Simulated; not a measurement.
Ds, 110 electrons, occupied as [Rn] 5f14 6d9 7s1 (a chosen configuration; the ground configuration is not known). Calculated with a radial shooting solver on a logarithmic mesh with Libxc functionals: scalar-relativistic Kohn-Sham, r2SCAN, spin-unpolarised, spherical densities, finite nucleus; meta-GGA in the generalised Kohn-Sham scheme; Fermi nuclear charge, rms radius 6.05 fm (estimated from 0.836 A^(1/3) + 0.57 fm); hard spherical wall at 3 bohr.

Unscreened Slater integrals over Kohn-Sham orbitals (hartree). Empty in this configuration: 7p.

integral      value
F0(7s,7s)   0.48617
F0(7s,6d)   0.51482
G2(7s,6d)   0.19756
F0(7s,6p)   0.55018
G1(7s,6p)  0.092980
F0(7s,5f)   0.59820
G3(7s,5f)  0.041652
F0(7s,7p)   0.47778
G1(7s,7p)   0.27609
F0(6d,6d)   0.56310
F2(6d,6d)   0.31843
F4(6d,6d)   0.21957
F0(6d,6p)   0.62020
F2(6d,6p)   0.31962
G1(6d,6p)   0.36602
G3(6d,6p)   0.23267
F0(6d,5f)   0.68085
F2(6d,5f)   0.21147
F4(6d,5f)   0.10640
G1(6d,5f)  0.076393
G3(6d,5f)  0.067543
G5(6d,5f)  0.054108
F0(6d,7p)   0.50521
F2(6d,7p)   0.25056
G1(6d,7p)   0.11230
G3(6d,7p)   0.10929
F0(6p,6p)   0.71986
F2(6p,6p)   0.39423
F0(6p,5f)   0.84550
F2(6p,5f)   0.33918
G2(6p,5f)   0.16805
G4(6p,5f)   0.13224
F0(6p,7p)   0.54528
F2(6p,7p)   0.22750
G0(6p,7p)  0.050765
G2(6p,7p)  0.077553
F0(5f,5f)    1.1929
F2(5f,5f)   0.60548
F4(5f,5f)   0.40270
F6(5f,5f)   0.29890
F0(5f,7p)   0.60437
F2(5f,7p)   0.17117
G2(5f,7p)  0.052610
G4(5f,7p)  0.048967
F0(7p,7p)   0.47328
F2(7p,7p)   0.25773

Derived for the open shells (J is the average intra-shell exchange parameter used in DFT+U). 6d: Racah B = F2/49 - 5 F4/441 = 0.004009 hartree, C = 35 F4/441 = 0.01743 hartree, C/B = 4.35, F4/F2 = 0.690, J = (F2 + F4)/14 = 0.03843 hartree.

Timing: the calculation behind this took 0.18 s (wall time) on one thread (processor not recorded).
